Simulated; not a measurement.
Q: The nobelium ion No7+ is in [Rn] 5f9. All-electron calculation, scalar-relativistic Kohn-Sham, PBE, spin-polarised, spherical densities, finite nucleus; Fermi nuclear charge, rms radius of each element as measured or else 0.836 A^(1/3) + 0.57 fm. Program: a radial shooting solver on a logarithmic mesh with Libxc functionals. Open shells are filled with parallel spins first. One electron is removed from 5f, 5d, 6s, 6p in turn, with full relaxation. Which removal costs least, and what does each cost?

A: 5f 121.42 eV; 6p 125.86 eV; 6s 172.34 eV; 5d 269.38 eV. The 5f electron leaves first.

Run times: 5 timed runs behind this took 0.67 to 0.69 s of wall time each (median 0.69 s), on one thread (processor not recorded).
